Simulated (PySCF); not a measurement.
Two structures of CH$_{4}$BFS, closed shell, reached by relaxing down either side of one saddle point (PBE0-D4/def2-TZVP). Energies are electronic, without zero-point energy. Computed with PySCF 2.14 with density fitting (its default auxiliary sets; JK sets also for MP2 and CCSD(T)) (basis: def2-TZVPP and def2-QZVPP); correlated methods freeze the cores. Extrapolation: Hartree–Fock as exp(−7.88 √X), correlation as X^−2.97. First:

B1  (-0.211, -0.095, -0.432)
F2  (-1.361, 0.130, -1.066)
S3  (1.084, -1.021, -1.284)
H4  (0.403, -1.220, -2.425)
C5  (-0.012, 0.440, 1.018)
H6  (-0.164, 1.524, 1.036)
H7  (-0.775, 0.011, 1.676)
H8  (0.969, 0.220, 1.439)
(Å)

Second:

```
8
angstrom
B 0.6930 -0.4108 -0.2627
F -2.0123 0.2121 -1.5810
S 0.9448 -1.1125 -1.6971
H -1.2134 -0.2186 -1.7948
C 0.4422 0.2529 1.0793
H 0.2741 1.3250 0.9474
H -0.4465 -0.1726 1.5527
H 1.2939 0.1146 1.7507
```

Q: Which bonds change from the first to the second?

A: CH₄BFS ([CH3][B]([F])[SH]) → CH₃BS ([CH3][B][S]) + HF; bonds formed: F2–H4; bonds broken: B1–F2, S3–H4.

Q: Give the saddle point's structure and its height above each. (To be estimated.)

A: Computed: 52.00 kcal/mol above the first and 16.86 kcal/mol above the second (CCSD(T) at an estimated basis limit (MP2 extrapolated from triple and quadruple zeta, plus CCSD(T) − MP2 in triple zeta)).
```
8
angstrom
B 0.3055 -0.2780 -0.3378
F -1.0512 -0.1238 -1.3611
S 1.3275 -1.1608 -1.3524
H -0.3471 -0.6732 -1.9221
C 0.0039 0.4246 0.9932
H -0.2233 1.4822 0.8305
H -0.8695 -0.0222 1.4774
H 0.8541 0.3509 1.6720
```

The T1 diagnostic stays at or below 0.016.

Labels in which every atom is bracketed show which atoms are joined, not bond orders.

For scale, one of the runs: CCSD(T)/def2-TZVPP, 191 basis functions, launched by `OMP_NUM_THREADS=4 python run.py`. The run took 3.5 min on 4 CPU threads of a Oxide Virtual Turin-like (shared host), with 2.2 GiB of host memory at its peak.
